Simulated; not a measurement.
An input meant for Ge3Se4 (charge 0, triplet).

```yaml
crystal:
  periodic: [false, false, false]
  atoms:
    - {symbol: Ge, position_ang: [-1.566832, -0.267425, 1.211708]}
    - {symbol: Ge, position_ang: [0.784340, 1.837564, -0.036561]}
    - {symbol: Ge, position_ang: [-0.118340, -1.064187, -2.019030]}
    - {symbol: Se, position_ang: [1.946622, -0.587515, -0.575028]}
    - {symbol: Se, position_ang: [0.077301, 1.220202, 2.204006]}
    - {symbol: Se, position_ang: [0.290037, -2.071023, 0.303933]}
    - {symbol: Se, position_ang: [-1.413117, 0.932394, -1.089028]}
basis:
  gaussian: {orbitals: cc-pVTZ}
magnetization: {spin_polarized: true, initial_magnetization: 2}
hamiltonian: {xc: {name: CAM-B3LYP}}
scf: {max_iter: 3}
output: {forces: true}
```

```sh
$ dft run in.yaml --threads 4 --pin off --events-out ev --progress --plain --max-ram 4787MiB
```

It prints (some lines left out):

```
Error: invalid value for `basis.gaussian`: such a run doesn't read scf.max_iter; remove what it names
```

In this input the input holds a key that doesn't belong there. The program refused the input.

Time and hardware: the calculation behind this (7 atoms in its input) lasted 0.05 s of wall time on 4 threads of Intel Xeon Platinum 8175M. The host was shared, and the program was a development build.
